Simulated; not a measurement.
System: C$_{2}$H$_{5}$F, charge 0, singlet. C2H5F (SMILES CCF).
B3LYP-D3(BJ)/def2-TZVP minimum from the program:
```xyz
8

C      1.1749    -0.1488     0.2623
C     -0.3123    -0.4021     0.2278
F     -0.9475     0.5899    -0.5283
H      1.6692    -0.9237     0.8528
H      1.5927    -0.1644    -0.7450
H      1.3912     0.8196     0.7152
H     -0.7514    -0.3742     1.2278
H     -0.5492    -1.3616    -0.2375
```

Atomisation energy term by term, kcal/mol (programs: the program). Radicals and triplets start from unrestricted determinants; spin-orbit coupling is neglected. Correlated methods leave the cores frozen. Rows without X2C or -DK are non-relativistic. CBS(X,Y): correlation extrapolated as X^-3, Hartree-Fock from the larger set (Q,5: extrapolated as (X+1)exp(-9√X)). A bracket is a step between two methods taken in the basis named. 'core' is core correlation in cc-pwCVTZ, 'X2C' scalar relativity in cc-pVTZ-DK, both at CCSD(T). For partners of very few electrons the exact lower level stands in for a higher one.

```
term                                                basis  kcal/mol
-----------------------  --------------------------------  --------
Hartree-Fock                         CBS(cc-pVQZ,cc-pV5Z)    541.78
CCSD correlation                     CBS(cc-pVQZ,cc-pV5Z)    168.39
(T)                                  CBS(cc-pVQZ,cc-pV5Z)      9.23
CCSDT(Q) - CCSD(T)                                cc-pVDZ      0.42
core correlation                                cc-pwCVTZ      2.31
scalar relativity                         X2C, cc-pVTZ-DK     -0.56
minus zero-point energy  B3LYP-D3(BJ)/def2-TZVP, harmonic    -42.51
sum: D0                                                       679.1
```
